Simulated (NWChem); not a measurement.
|  | SMILES | formula | geometry optimised at |
|---|---|---|---|
| A | FC1=CC=N[SiH2]1 | C3H4FNSi | PBE-D3(BJ)/def2-SVP |
| B | N[Si](N)(O)F | SiN2H5OF | PBE0/def2-SVP |
| C | O[Si@@]1(Cl)N=CO1 | CH2ClNO2Si | B3LYP/6-31G* (spherical d) |
| D | C/C=N/[SiH2]O | C2H7NOSi | PBE-D3(BJ)/def2-SVP |

Rank by solvation free energy in water, lowest first, as NWChem gives it at PBE/def2-SVP with SMD on gas-phase geometries. Flexible species stand in one conformer each, which need not be the lowest.

C (-8.3 kcal/mol), B (-6.8 kcal/mol), D (-3.5 kcal/mol), A (-0.7 kcal/mol)
